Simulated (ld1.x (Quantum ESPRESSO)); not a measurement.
## Building the RRKJ potential for O (Z = 8) (revPBE, scalar-relativistic).

The input file (ld1.x (Quantum ESPRESSO) 7.5):

```
&input
   title='O', zed=8., rel=1, dft='REVPBE', iswitch=3,
   config='[He] 2s1.75 2p4.25',
   nld=2, rlderiv=1.90, eminld=-4.0, emaxld=5.0, deld=0.02
 /
 &inputp
   pseudotype=2, tm=.false., rho0=0.005, lloc=-1, rcloc=1.45,
   nlcc=.false.,
   file_pseudopw='O.UPF', file_wfcaegen='ae.wfc', file_wfcncgen='nc.wfc', file_beta='beta', file_chi='chi'
 /
2
2S  1  0   1.75   0.00  0.85  0.85  0.0
2P  2  1   4.25   0.00  1.75  1.75  0.0
 &test
   configts(1)='2s1.75 2p4.25'
 /
```

Command:

```bash
ld1.x < O.in > O.out
```

The program printed (shortened: banner, matrices, multipoles, cross overlaps and the repeated all-electron block are left out):

```
Program LD1 v.7.5
     --------------------------- All-electron run ----------------------------

     O
     scalar relativistic calculation

     atomic number is  8.00
     dft =REVPBE   lsd =0 sic =0 latt =0  beta=0.20 tr2=1.0E-14
     Exchange-correlation= REVPBE
                           (   1   4   4   4   0   0   0)
     mesh =1095 r(mesh) =  99.04343 a.u. xmin = -7.00 dx = 0.01250
     1 Ry =  13.60569312 eV, c = 137.03599908

     n l     nl                  e(Ry)          e(Ha)          e(eV)
     1 0     1S 1( 2.00)       -37.8649       -18.9325      -515.1783
     2 0     2S 1( 1.75)        -1.7725        -0.8862       -24.1160
     2 1     2P 1( 4.25)        -0.6674        -0.3337        -9.0805

     final scf error:  6.6E-15 reached in  29 iterations

     Etot =    -149.845890 Ry,     -74.922945 Ha,   -2038.757198 eV

     Ekin =     149.633146 Ry,      74.816573 Ha,    2035.862669 eV
     Encl =    -355.632508 Ry,    -177.816254 Ha,   -4838.626772 eV
     Eh   =      72.791221 Ry,      36.395611 Ha,     990.375021 eV
     Exc  =     -16.637750 Ry,      -8.318875 Ha,    -226.368117 eV

     normalization and overlap integrals

     s(1S/1S) =  1.000000  <r> =   0.1993  <r2> =    0.0537  r(max) =   0.1298
     s(2S/2S) =  1.000000  <r> =   1.1374  <r2> =    1.5735  r(max) =   0.8677
     s(2P/2P) =  1.000000  <r> =   1.2638  <r2> =    2.1298  r(max) =   0.8254

     ------------------------ End of All-electron run ------------------------

     --------------------- Generating NC pseudopotential ---------------------

      Generating local potential from pseudized AE potential:
      Matching radius rcloc =   1.4500

      Local pseudo, rcloc= 1.449 Estimated cut-off energy=    11.78 Ry

      Wfc   2S  rcut= 0.857  Estimated cut-off energy=       60.27 Ry
      Using 4 Bessel functions for this wfc, rho(0) = 0.005
      This function has    0 nodes for 0 < r <    0.857

      Wfc   2P  rcut= 1.769  Estimated cut-off energy=       57.03 Ry
      This function has    0 nodes for 0 < r <    1.769

     ------------------- End of pseudopotential generation -------------------

     Computing logarithmic derivative in   1.89521
     Message from routine run_pseudo:
     Warning: convergence not achieved
     Computing logarithmic derivative in   1.89521
     Computing the partial wave expansion
     R is outside the sphere for l=    0 j= 0.00
     R is outside the sphere for l=    1 j= 0.00

     ---------------------- Testing the pseudopotential ----------------------

     O
     scalar relativistic calculation

     atomic number is  8.00   valence charge is  6.00
     dft =REVPBE   lsd =0 sic =0 latt =0  beta=0.20 tr2=1.0E-14
     mesh =1095 r(mesh) =  99.04343 xmin = -7.00 dx = 0.01250

     n l     nl             e AE (Ry)        e PS (Ry)    De AE-PS (Ry)
     1 0     2S   1( 1.75)       -1.77249       -1.77249        0.00000
     2 1     2P   1( 4.25)       -0.66740       -0.66741        0.00000

     eps = 3.7E-13  iter =201

     Etot =    -149.845890 Ry,     -74.922945 Ha,   -2038.757198 eV
     Etotps =   -30.615239 Ry,     -15.307620 Ha,    -416.541551 eV

     Ekin =      20.182934 Ry,      10.091467 Ha,     274.602801 eV
     Encl =     -63.957617 Ry,     -31.978808 Ha,    -870.187708 eV
     Ehrt =      26.522752 Ry,      13.261376 Ha,     360.860423 eV
     Ecxc =      -6.439776 Ry,      -3.219888 Ha,     -87.617619 eV
     Epseu=      -6.923532 Ry,      -3.461766 Ha,     -94.199449 eV

     ---------------------- End of pseudopotential test ----------------------
```

Note: ghost state, extra bound levels that the all-electron valence spectrum of the same l lacks: s at -749.9 eV. A true bound ghost makes a file unfit for plane-wave use.

Generation and configuration tests took about 3.4 s on one core of a shared server CPU.
